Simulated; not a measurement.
Reactions of `C[N](C)[Ga]([Cl])[Cl]`.

Calculated with an electronic-structure code (gas phase, PBE0-D4/def2-TZVP geometries, no zero-point term in ΔE). CBS: MP2 limit from def2 TZ/QZ plus the TZ coupled-cluster correction, frozen cores. This one scheme is used for every species. DFT in def2-TZVPP. For Br, Ga outer-core shells are correlated without core-valence functions, which leaves a few kJ/mol of doubt a bond. Scalar relativity is left out up to krypton. Each species was taken in one conformer, which may not be the lowest.

```
                                                                         reaction  CCSD(T)/CBS(def2) (kJ/mol)
                 `C[N](C)[Ga]([Cl])[Cl]` + `NBF` → `CNBF` + `C[NH][Ga]([Cl])[Cl]`                           9
        `C[N](C)[Ga]([Cl])[Cl]` + `FB(F)Br` → `[Cl][Ga]([Cl])[Br]` + `CN(C)B(F)F`                        -127
                  `C[N](C)[Ga]([Cl])[Cl]` + SiH₄ → `[SiH3][Ga]([Cl])[Cl]` + `CNC`                          21
`C[N](C)[Ga]([Cl])[Cl]` + `[SiH3][SiH3]` → `[SiH3][Ga]([Cl])[Cl]` + `CN(C)[SiH3]`                         -21
              `C[N](C)[Ga]([Cl])[Cl]` + `N=C=O` → `O=C=[N][Ga]([Cl])[Cl]` + `CNC`                           ?
     `C[N](C)[Ga]([Cl])[Cl]` + `[SiH3]SCS` → `CSCS[SiH3]` + `C[NH][Ga]([Cl])[Cl]`                         -29
  `C[N](C)[Ga]([Cl])[Cl]` + `CCCC(C)=O` → `[CH3][Ga]([Cl])[Cl]` + `CCCC(=O)N(C)C`                           ?
                    `C[N](C)[Ga]([Cl])[Cl]` + NH₃ → `[NH2][Ga]([Cl])[Cl]` + `CNC`                           ?
         `C[N](C)[Ga]([Cl])[Cl]` + `C=C(O)S` → `C=C(O)SC` + `C[NH][Ga]([Cl])[Cl]`                         -22
                           `C[N](C)[Ga]([Cl])[Cl]` + H₂ → `[Cl][GaH][Cl]` + `CNC`                          31
```

Question: Fill in the missing values. (Best estimate.)

Answer: The calculation gave: `C[N](C)[Ga]([Cl])[Cl]` + `N=C=O` → `O=C=[N][Ga]([Cl])[Cl]` + `CNC`: -19.1 kJ/mol; `C[N](C)[Ga]([Cl])[Cl]` + `CCCC(C)=O` → `[CH3][Ga]([Cl])[Cl]` + `CCCC(=O)N(C)C`: -19.7 kJ/mol; `C[N](C)[Ga]([Cl])[Cl]` + NH₃ → `[NH2][Ga]([Cl])[Cl]` + `CNC`: +8.0 kJ/mol.

Largest T1 diagnostic: 0.018, for `N=C=O`.

Wall times of runs on species here (2 to 21 atoms): PBE0-D4/def2-TZVPP single point (25 runs), 0.05 to 8 s each on 2 to 4 threads, plus one NVIDIA H100 GPU for 2 of the runs; PBE0-D4/def2-TZVP vibrational analysis (22 runs), 0.15 s to 3.5 min each on 2 to 4 threads, plus one NVIDIA H100 GPU for one of the runs. They ran on various AMD EPYC, Arm Neoverse and Intel Xeon processors (where recorded). Some hosts and some GPUs were shared with other jobs. The program was a development build.
